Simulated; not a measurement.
Species: Te0.75-. Configuration: [Kr] 4d10 5s2 5p(up 2.75, down 2) (fractional occupations, a model configuration). Calculated with a radial shooting solver on a logarithmic mesh with Libxc functionals: scalar-relativistic Kohn-Sham, BLYP, spin-polarised, spherical densities, point nucleus.

X-ray form factor f0, the Fourier transform of the density (f0(0) = 52.75):

| sin(theta)/lambda (1/angstrom) | f0 (electrons) |
|---|---|
| 0.05 | 51.426 |
| 0.1 | 48.348 |
| 0.15 | 44.864 |
| 0.2 | 41.610 |
| 0.25 | 38.698 |
| 0.3 | 36.068 |
| 0.4 | 31.421 |
| 0.5 | 27.473 |
| 0.6 | 24.253 |
| 0.8 | 19.797 |
| 1 | 16.974 |
| 1.25 | 14.211 |
| 1.5 | 11.714 |
| 2 | 7.919 |

Time and hardware: the run behind this needed 0.17 s (wall time) on one thread (processor not recorded).
